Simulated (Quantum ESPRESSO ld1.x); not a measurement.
The numbers below are computed, except where a source is named.
Md14+, 87 electrons, occupied as [Hg] 5f6 6p1.

Code: ld1.x of Quantum ESPRESSO 7.5. Model: Dirac Kohn-Sham, relativistic LDA (MacDonald-Vosko exchange, VWN5 correlation), spin-unpolarised, spherical densities, point nucleus; open shells fill j = l - 1/2 first.

Energy parts (eV):
total: -971056
kinetic: 1263016
electron-nucleus: -2555580
Hartree: 333637
exchange-correlation: -12130

Orbitals (lengths in bohr, moments of r in powers of bohr; <r^-3> diverges for s and p1/2):
| orbital | occ. | eigenvalue (eV) | <r> | <r^-3> | <1/r> | <r^2> |
|---|---|---|---|---|---|---|
| 1s1/2 | 2 | -145282.524 | 0.01184 | - | 147.2 | 0.0001999 |
| 2s1/2 | 2 | -28382.287 | 0.04879 | - | 38.01 | 0.002898 |
| 2p1/2 | 2 | -27438.220 | 0.03899 | - | 37.75 | 0.001955 |
| 2p3/2 | 4 | -21376.555 | 0.05048 | 49280 | 25.32 | 0.003109 |
| 3s1/2 | 2 | -7575.127 | 0.1277 | - | 13.63 | 0.01884 |
| 3p1/2 | 2 | -7151.017 | 0.1193 | - | 13.49 | 0.01676 |
| 3p3/2 | 4 | -5717.722 | 0.1398 | 12750 | 10.18 | 0.02276 |
| 3d3/2 | 4 | -5081.697 | 0.1198 | 2299 | 10.09 | 0.01685 |
| 3d5/2 | 6 | -4807.108 | 0.1257 | 1668 | 9.491 | 0.01841 |
| 4s1/2 | 2 | -2224.681 | 0.2750 | - | 5.849 | 0.08560 |
| 4p1/2 | 2 | -2029.289 | 0.2720 | - | 5.723 | 0.08441 |
| 4p3/2 | 4 | -1637.119 | 0.3110 | 3551 | 4.584 | 0.1099 |
| 4d3/2 | 4 | -1337.152 | 0.3039 | 613.9 | 4.419 | 0.1064 |
| 4d5/2 | 6 | -1267.570 | 0.3150 | 431.8 | 4.207 | 0.1140 |
| 4f5/2 | 6 | -870.486 | 0.2966 | 113.1 | 3.978 | 0.1021 |
| 4f7/2 | 8 | -850.902 | 0.3018 | 104.4 | 3.899 | 0.1056 |
| 5s1/2 | 2 | -714.204 | 0.5536 | - | 2.683 | 0.3427 |
| 5p1/2 | 2 | -632.684 | 0.5686 | - | 2.569 | 0.3630 |
| 5p3/2 | 4 | -526.950 | 0.6453 | 959.2 | 2.140 | 0.4668 |
| 5d3/2 | 4 | -408.151 | 0.6920 | 147.1 | 1.947 | 0.5411 |
| 5d5/2 | 6 | -391.753 | 0.7153 | 102.4 | 1.867 | 0.5777 |
| 5f5/2 | 6 | -253.300 | 0.8391 | 19.56 | 1.534 | 0.8064 |
| 5f7/2 | 0 | -250.000 | 0.8514 | 17.98 | 1.508 | 0.8297 |
| 6s1/2 | 2 | -292.607 | 1.081 | - | 1.283 | 1.294 |
| 6p1/2 | 1 | -262.204 | 1.139 | - | 1.206 | 1.440 |
| 6p3/2 | 0 | -233.542 | 1.266 | 267.8 | 1.054 | 1.777 |

The highest occupied level is 5f5/2 at -253.30 eV. Summed over all electrons, <r^2> = 21.48 bohr^2, which gives a Langevin (diamagnetic) susceptibility term of -17 x 10^-6 cm^3/mol.

Run on one thread of a shared host, so times are rough (Intel(R) Xeon(R) Processor @ 2.60GHz): 0.91 s of CPU time, 0.94 s wall, 35 iterations on 2153 mesh points.
